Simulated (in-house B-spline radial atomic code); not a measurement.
# Binding energies in the polonium ion Po³⁺

NIST's tabulated ground configuration is [Xe] 4f14 5d10 6s2 6p1; each binding energy is the energy of the ion with one electron taken from that subshell, relaxed, less that of the parent. Level of theory: Dirac-Hartree-Fock, average of configuration, Fermi nucleus of rms radius 5.5628 fm; calculated with a B-spline radial code for spherical atoms. Energies include first-order Breit, QED and recoil terms.

```json
{"subshell": "1s", "X-ray name": "K", "binding energy (eV)": "93133.8", "-ε (eV)": "93766.4", "relaxation (eV)": "96.1"}
{"subshell": "2s", "X-ray name": "L1", "binding energy (eV)": "16973.2", "-ε (eV)": "17101.1", "relaxation (eV)": "57.3"}
{"subshell": "3s", "X-ray name": "M1", "binding energy (eV)": "4200.3", "-ε (eV)": "4246.7", "relaxation (eV)": "31.8"}
{"subshell": "3d3/2", "X-ray name": "M4", "binding energy (eV)": "2834.2", "-ε (eV)": "2873.5", "relaxation (eV)": "33.9"}
{"subshell": "3d5/2", "X-ray name": "M5", "binding energy (eV)": "2719.7", "-ε (eV)": "2756.4", "relaxation (eV)": "33.1"}
{"subshell": "4s", "X-ray name": "N1", "binding energy (eV)": "1034", "-ε (eV)": "1050.7", "relaxation (eV)": "13.4"}
{"subshell": "4d3/2", "X-ray name": "N4", "binding energy (eV)": "538.2", "-ε (eV)": "550.9", "relaxation (eV)": "12.0"}
{"subshell": "4d5/2", "X-ray name": "N5", "binding energy (eV)": "512.5", "-ε (eV)": "524.4", "relaxation (eV)": "11.6"}
{"subshell": "4f5/2", "X-ray name": "N6", "binding energy (eV)": "222", "-ε (eV)": "233.5", "relaxation (eV)": "11.8"}
{"subshell": "5s", "X-ray name": "O1", "binding energy (eV)": "221.9", "-ε (eV)": "226.2", "relaxation (eV)": "3.7"}
{"subshell": "4f7/2", "X-ray name": "N7", "binding energy (eV)": "216.3", "-ε (eV)": "227.4", "relaxation (eV)": "11.5"}
{"subshell": "5d3/2", "X-ray name": "O4", "binding energy (eV)": "71.6", "-ε (eV)": "73.74", "relaxation (eV)": "2.14"}
{"subshell": "5d5/2", "X-ray name": "O5", "binding energy (eV)": "68.15", "-ε (eV)": "70.07", "relaxation (eV)": "1.97"}
{"subshell": "6s", "X-ray name": "P1", "binding energy (eV)": "46.87", "-ε (eV)": "47.36", "relaxation (eV)": "0.39"}
{"subshell": "6p", "X-ray name": "-", "binding energy (eV)": "34.32", "-ε (eV)": "34.54", "relaxation (eV)": "0.19"}
```

Relaxation = -ε minus the binding energy without Breit, QED and recoil terms.

Emission lines follow as differences of binding energies, with λ = 12398.42 eV·Å / E:

```json
{"line": "M5-N7", "holes": "3d5/2 → 4f7/2", "energy (eV)": "2503.4", "wavelength (Å)": "4.9526"}
{"line": "M4-N6", "holes": "3d3/2 → 4f5/2", "energy (eV)": "2612.2", "wavelength (Å)": "4.7464"}
```

(1) What does it cost to remove both a 2s and a 4d3/2 electron?

(2) What does it cost to remove both a 3d3/2 and a 4d5/2 electron?

(3) What does it cost to remove both a 2s and a 4f5/2 electron?

## Answers

(1) 17557 eV, which is 45.76 eV more than the two single binding energies together.

(2) 3388.6 eV, which is 41.89 eV more than the two single binding energies together.

(3) 17234 eV, which is 38.61 eV more than the two single binding energies together.

Cost: 37 timed runs behind this took 1.4 to 2 s of wall time each (median 1.7 s), on one thread (processor not recorded).
